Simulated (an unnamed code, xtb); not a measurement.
C4H9BClN: 6 structures ranked

6 gas-phase structures of C4H9BClN, from a drawn sample of its isomers (lower ones may exist). Each was relaxed with GFN2-xTB; where two conformers were screened, the lower at r2SCAN-D4/def2-SVP//GFN2-xTB is listed:

A. `CB(Cl)NC1CC1`, a singlet
B. `CC#[N+][B@H-](Cl)CC`, a singlet
C. `CCC#[N+][B@H-](C)Cl`, a singlet
D. `C=CCNB(C)Cl`, a singlet
E. `C=C[C@H](C)NBCl`, a singlet
F. `CCCC#[N+][BH2-]Cl`, a singlet

Question: Estimate their order in r2SCAN-D4/def2-SVP//GFN2-xTB energy at these geometries, lowest first.

Answer: Calculated order at r2SCAN-D4/def2-SVP//GFN2-xTB: D (0.000), A (0.014), E (0.351), C (1.138), B (1.171), F (1.417) eV. Less than 1 kcal/mol parts D and A; C and B, so the order within those pairs means little.

Energies above the lowest of each column, in eV; the last columns are at r2SCAN-D4/def2-SVP geometries and were run for some of them only (a dash: not run or not comparable):

| structure | GFN2-xTB | HF/STO-3G | r2SCAN-D4/def2-SVP//GFN2-xTB | r2SCAN-D4/def2-SVP | CCSD(T)/def2-SVP + ΔMP2/def2-TZVPP |
| --- | --- | --- | --- | --- | --- |
| D | 0.294 | 0.272 | 0.000 | 0.000 | 0.000 |
| A | 0.004 | 0.000 | 0.014 | 0.038 | 0.240 |
| E | 0.000 | 0.618 | 0.351 | 0.352 | 0.316 |
| C | 0.932 | 1.096 | 1.138 | – | – |
| B | 0.981 | 1.232 | 1.171 | – | – |
| F | 0.627 | 1.328 | 1.417 | – | – |

CCSD(T)/def2-SVP + ΔMP2/def2-TZVPP puts D lowest of those it was run on; GFN2-xTB picks E, HF/STO-3G picks A. Flexible structures stand in one conformer each, not always the lowest. Frequencies (GFN2-xTB) were run for A, D, E alone. ΔMP2 is the change of the MP2 energy from the smaller to the larger basis.

Over these structures GFN2-xTB departs from r2SCAN-D4/def2-SVP//GFN2-xTB by 0.241 eV on average once a common shift is removed. The r2SCAN-D4/def2-SVP//GFN2-xTB energy: about 2.1 s on a shared host (unnamed code, xtb 6.7.1).

Hardware used for the timed runs behind this: 4 threads of Arm Neoverse V1. The machines were shared with other jobs. The unnamed code was a development build.
